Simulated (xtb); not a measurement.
xtb input (GFN1-xTB):

```bash
xtb mol.xyz --gfn 1 --sp --chrg 0 --uhf 1
```
mol.xyz:
```
8

Br     2.27667171    -0.59102408    -0.17203335
C      0.40717771    -0.27853638    -0.02591559
C     -0.51556642    -1.38042676     0.08147025
C     -1.77782439    -0.93428252     0.17352516
Se    -1.99636807     0.90978959     0.13986056
C     -0.11540918     0.96986898    -0.01766670
H     -0.20599961    -2.41456470     0.08485498
H      0.40873767     1.90782140    -0.08742563
```

Output:

```
           -------------------------------------------------
          |                Calculation Setup                |
           -------------------------------------------------

           -------------------------------------------------
          |                 G F N 1 - x T B                 |
           -------------------------------------------------

        Reference                      10.1021/acs.jctc.7b00118
      * Hamiltonian:
        H0-scaling (s, p, d)           1.850000    2.250000    2.000000
        zeta-weighting                 0.000000
      * Dispersion:
        s8                             2.400000
        a1                             0.630000
        a2                             5.000000
        s9                             0.000000
      * Repulsion:
        kExp                           1.500000
        rExp                           1.000000
      * Coulomb:
        alpha                          2.000000
        third order                    atomic
        anisotropic                    false
      * Halogen bond correction:
        rad-scale                      1.300000
        damping                        0.440000

          ...................................................
          :                      SETUP                      :
          :.................................................:
          :  # basis functions                  40          :
          :  # atomic orbitals                  38          :
          :  # shells                           18          :
          :  # electrons                        31          :
          :  # halogen bonds                     0          :
          :  max. iterations                   250          :
          :  Hamiltonian                  GFN1-xTB          :
          :  restarted?                      false          :
          :  GBSA solvation                  false          :
          :  PC potential                    false          :
          :  electronic temp.          300.0000000     K    :
          :  accuracy                    1.0000000          :
          :  -> integral cutoff          0.2500000E+02      :
          :  -> integral neglect         0.1000000E-07      :
          :  -> SCF convergence          0.1000000E-05 Eh   :
          :  -> wf. convergence          0.2000000E-04 e    :
          :  Broyden damping             0.4000000          :
          :  net charge                          0          :
          :  unpaired electrons                  1          :
          ...................................................

 iter      E             dE          RMSdq      gap      omega  full diag
   1    -16.7852703 -0.167853E+02  0.901E+00    3.03       0.0  T
   2    -16.7915051 -0.623477E-02  0.535E+00    3.08       1.0  T
   3    -16.7893811  0.212392E-02  0.539E-01    3.00       1.0  T
   4    -16.7917597 -0.237859E-02  0.230E-01    3.07       1.0  T
   5    -16.7922381 -0.478377E-03  0.739E-02    3.06       1.0  T
   6    -16.7922757 -0.375695E-04  0.264E-02    3.06       1.3  T
   7    -16.7922804 -0.473606E-05  0.408E-03    3.06       8.7  T
   8    -16.7922806 -0.170270E-06  0.345E-04    3.06     102.5  T
   9    -16.7922806 -0.697550E-09  0.202E-04    3.06     175.4  T
  10    -16.7922806 -0.888214E-10  0.777E-05    3.06     455.2  T
  11    -16.7922806 -0.594262E-10  0.176E-05    3.06    2008.1  T

   *** convergence criteria satisfied after 11 iterations ***

         #    Occupation            Energy/Eh            Energy/eV
      -------------------------------------------------------------
         1        2.0000           -0.9213072             -25.0700
       ...           ...                  ...                  ...
        10        2.0000           -0.4893224             -13.3151
        11        2.0000           -0.4729676             -12.8701
        12        2.0000           -0.4516641             -12.2904
        13        2.0000           -0.4339513             -11.8084
        14        2.0000           -0.4175617             -11.3624
        15        2.0000           -0.4047501             -11.0138
        16        1.0000           -0.3808913             -10.3646 (HOMO)
        17                         -0.2685505              -7.3076 (LUMO)
        18                         -0.2430956              -6.6150
        19                         -0.2129745              -5.7953
        20                         -0.2063031              -5.6138
        21                         -0.1504968              -4.0952
       ...                                ...                  ...
        38                          0.6390192              17.3886
      -------------------------------------------------------------
                  HL-Gap            0.1123408 Eh            3.0569 eV
             Fermi-level           -0.3587708 Eh           -9.7627 eV

 SCC (total)                   0 d,  0 h,  0 min,  0.017 sec
 SCC setup                      ...        0 min,  0.000 sec (  0.701%)
 Dispersion                     ...        0 min,  0.000 sec (  0.296%)
 classical contributions        ...        0 min,  0.000 sec (  0.117%)
 integral evaluation            ...        0 min,  0.004 sec ( 22.267%)
 iterations                     ...        0 min,  0.004 sec ( 24.035%)
 molecular gradient             ...        0 min,  0.009 sec ( 51.198%)
 printout                       ...        0 min,  0.000 sec (  1.263%)

         :::::::::::::::::::::::::::::::::::::::::::::::::::::
         ::                     SUMMARY                     ::
         :::::::::::::::::::::::::::::::::::::::::::::::::::::
         :: total energy             -16.625752293942 Eh    ::
         :: gradient norm              0.028211819519 Eh/a0 ::
         :: HOMO-LUMO gap              3.056948450082 eV    ::
         ::.................................................::
         :: SCC energy               -16.792280583688 Eh    ::
         :: -> electrostatic           0.004594483314 Eh    ::
         :: repulsion energy           0.170749874212 Eh    ::
         :: dispersion energy         -0.004221584467 Eh    ::
         :: halogen bond corr.         0.000000000000 Eh    ::
         :: add. restraining           0.000000000000 Eh    ::
         :: total charge               0.000000000005 e     ::
         :::::::::::::::::::::::::::::::::::::::::::::::::::::

           -------------------------------------------------
          |                Property Printout                |
           -------------------------------------------------

    * Orbital Energies and Occupations

         #    Occupation            Energy/Eh            Energy/eV
      -------------------------------------------------------------
         1        2.0000           -0.9213072             -25.0700
       ...           ...                  ...                  ...
         4        2.0000           -0.6314038             -17.1814
         5        2.0000           -0.5881298             -16.0038
         6        2.0000           -0.5761061             -15.6766
         7        2.0000           -0.5392788             -14.6745
         8        2.0000           -0.5112857             -13.9128
         9        2.0000           -0.5077883             -13.8176
        10        2.0000           -0.4893224             -13.3151
        11        2.0000           -0.4729676             -12.8701
        12        2.0000           -0.4516641             -12.2904
        13        2.0000           -0.4339513             -11.8084
        14        2.0000           -0.4175617             -11.3624
        15        2.0000           -0.4047501             -11.0138
        16        1.0000           -0.3808913             -10.3646 (HOMO)
Note: The following floating-point exceptions are signalling: IEEE_DENORMAL
normal termination of xtb
        17                         -0.2685505              -7.3076 (LUMO)
        18                         -0.2430956              -6.6150
        19                         -0.2129745              -5.7953
        20                         -0.2063031              -5.6138
        21                         -0.1504968              -4.0952
        22                         -0.0967620              -2.6330
        23                         -0.0951338              -2.5887
        24                         -0.0914081              -2.4873
        25                         -0.0780854              -2.1248
        26                         -0.0675762              -1.8388
        27                         -0.0470908              -1.2814
       ...                                ...                  ...
        38                          0.6390192              17.3886
      -------------------------------------------------------------
                  HL-Gap            0.1123408 Eh            3.0569 eV
             Fermi-level           -0.3587708 Eh           -9.7627 eV

  Mulliken/CM5 charges         n(s)   n(p)   n(d)
     1Br   -0.07212 -0.05700   1.950  5.107  0.015
     2C     0.06516  0.04445   1.106  2.829  0.000
     3C    -0.06569 -0.11667   1.061  3.004  0.000
     4C    -0.05737 -0.06653   1.263  2.795  0.000
     5Se    0.12773  0.13685   1.948  3.937 -0.012
     6C    -0.08062 -0.13666   1.088  2.992  0.000
     7H     0.04327  0.09959   0.957  0.000  0.000
     8H     0.03964  0.09597   0.960  0.000  0.000

Wiberg/Mayer (AO) data.
largest (>0.10) Wiberg bond orders for each atom

 ---------------------------------------------------------------------------
     #   Z sym  total        # sym  WBO       # sym  WBO       # sym  WBO
 ---------------------------------------------------------------------------
     1  35 Br   1.186 --     2 C    0.985
     2   6 C    3.941 --     6 C    1.671     3 C    1.152     1 Br   0.985
     3   6 C    3.984 --     4 C    1.766     2 C    1.152     7 H    0.963
     4   6 C    3.252 --     3 C    1.766     5 Se   1.192     6 C    0.133
     5  34 Se   2.480 --     4 C    1.192     6 C    1.096
     6   6 C    3.960 --     2 C    1.671     5 Se   1.096     8 H    0.984
                             4 C    0.133
     7   1 H    1.011 --     3 C    0.963
     8   1 H    1.003 --     6 C    0.984
 ---------------------------------------------------------------------------

Topologies differ in total number of bonds
Writing topology from bond orders to xtbtopo.mol

 dipole moment from electron density (au)
     X       Y       Z
  -0.4529   0.4942   0.0237  total (Debye):    1.705

           -------------------------------------------------
          | TOTAL ENERGY              -16.625752293942 Eh   |
          | GRADIENT NORM               0.028211819519 Eh/α |
          | HOMO-LUMO GAP               3.056948450082 eV   |
           -------------------------------------------------

------------------------------------------------------------------------
------------------------------------------------------------------------
 total:
 SCF:
```
